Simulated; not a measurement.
Input file:

```yaml
crystal:
  periodic: [false, false, false]
  atoms:
    - { symbol: Ga, position_ang: [0.062708, 0.339908, -0.100812] }
    - { symbol: H, position_ang: [-0.024496, 0.14132, 1.459507] }
    - { symbol: H, position_ang: [1.445998, 0.656019, -0.76283] }
    - { symbol: H, position_ang: [-1.271997, 0.289473, -0.927237] }
    - { symbol: O, position_ang: [0.150328, -2.465989, 0.883097] }
    - { symbol: H, position_ang: [-0.7552, -2.785586, 0.789558] }
    - { symbol: H, position_ang: [0.065058, -1.722943, 1.526317] }
basis:
  gaussian: { orbitals: def2-SVP }
hamiltonian:
  xc: pbe0
relax:
  f_tol: 0.03
  max_steps: 50
```

Run as:

```bash
$ dft run input.yaml --threads 1 --pin off --max-ram 2048MiB --backend cpu --events-out ev --progress --plain --runs-dir out
```

Hardware: 1 thread of AMD EPYC 7R43 64-Core Processor (Zen 3), on a shared host.

Problem. Roughly how long does this run take, and how much memory?

Solution. 32 s, with a peak of 0.14 GiB, for 8 ionic steps.
